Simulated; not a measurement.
Gas-phase electronic energies from the program, PBE0-D4/def2-TZVP geometries. CCSD(T)/CBS adds triple-zeta CCSD(T) − MP2 to the extrapolated MP2 energy (def2 sets, frozen cores). This one scheme is used for every species. DFT in def2-TZVPP. B3LYP here is the variant with VWN-RPA as its local correlation; programs differ in this. HSE06 is defined as in plane-wave codes. Each species was taken in one conformer, which may not be the lowest.

Reaction (substitution at a C–C bond): `FC[C@@]1(F)O[C@H]1F` + H–F → `FC1OC1(F)F` + `CF`

`FC[C@@]1(F)O[C@H]1F`:

Cartesian coordinates in Å:
```
F 1.525 1.269 -0.853
C 0.359 1.194 -0.134
C 0.203 -0.181 0.435
F 1.206 -0.516 1.268
O -1.072 -0.515 0.905
C -0.571 -1.245 -0.175
F -1.203 -1.042 -1.342
H -0.485 1.415 -0.788
H 0.400 1.919 0.684
H -0.363 -2.297 -0.001
```

H–F:

```xyz
2

F     0.168   -0.226    0.364
H    -0.168    0.226   -0.364
```

`FC1OC1(F)F`:

Cartesian coordinates in Å:
```
F 0.405 -1.395 1.080
C -0.268 -0.341 0.617
O 0.460 0.883 0.601
C 0.163 0.307 -0.601
F 1.180 -0.148 -1.314
F -0.660 0.983 -1.391
H -1.280 -0.288 1.007
```

`CF`:

Cartesian coordinates in Å:
```
C 0.021 -0.053 -0.021
F -0.461 1.149 0.445
H -0.800 -0.771 -0.075
H 0.789 -0.419 0.665
H 0.451 0.095 -1.014
```

**Question.** Is it downhill or uphill in electronic energy at CCSD(T)/CBS, and by how much? (An estimate is asked.)

**Answer.** Computed: Uphill: ΔE = +44.6 kJ/mol.

**Question.** What do these levels give: LDA (SPW92), B97M-V, B3LYP-D4, CAM-B3LYP-D4, ωB97M-V, PBE-QIDH, HSE06, BHLYP, CCSD/def2-SVP, CCSD/def2-TZVPP, HF/CBS(def2), CCSD/CBS(def2)? (An estimate is asked.)

**Answer.** Computed: LDA (SPW92) 31.8, B97M-V 25.7, B3LYP-D4 30.2, CAM-B3LYP-D4 29.1, ωB97M-V 32.2, PBE-QIDH 36.2, HSE06 29.0, BHLYP 25.8, CCSD/def2-SVP 21.8, CCSD/def2-TZVPP 37.1, HF/CBS(def2) 18.5, CCSD/CBS(def2) 43.1 kJ/mol.

**Question.** What do rigid-rotor, harmonic-oscillator terms from PBE0-D4/def2-TZVP frequencies (298.15 K, 1 bar) make of the CCSD(T)/CBS value? (Estimate.)

**Answer.** Computed: ΔZPE = +3.4 kJ/mol, ΔH = +45.5 kJ/mol, ΔS = 15 J/(mol·K), ΔG = +41.1 kJ/mol.

Largest T1 diagnostic among the species: 0.013.

The D4 term adds +6.4 kJ/mol with B3LYP and +3.6 kJ/mol with PBE0; it sums over pairs of atoms, weighted by their polarisabilities, and B3LYP, whose exchange is more repulsive, gets the larger term. In def2-TZVPP, CCSD(T) changes the Hartree–Fock value by +19.8 kJ/mol (the triples alone add +1.5 kJ/mol) and MP2 changes it by +26.3 kJ/mol.

Wall times of runs on species here (2 to 10 atoms): PBE0-D4/def2-TZVPP single point (4 runs), 0.15 to 8.1 s each; B3LYP-D4/def2-TZVPP single point (4 runs), 0.25 to 12 s each; CCSD(T)/def2-SVP single point (4 runs), 0.15 to 23 s each; wB97M-V/def2-TZVPP single point (4 runs), 0.55 to 23 s each; PBE0-D4/def2-TZVP relaxation (4 runs), 0.76 to 58 s each; PBE0-D4/def2-TZVP vibrational analysis (4 runs), 1.2 s to 6.1 min each. They ran on 2 to 4 threads of Intel Xeon at 2.5 GHz (where recorded). Some hosts were shared with other jobs. The program was a development build.
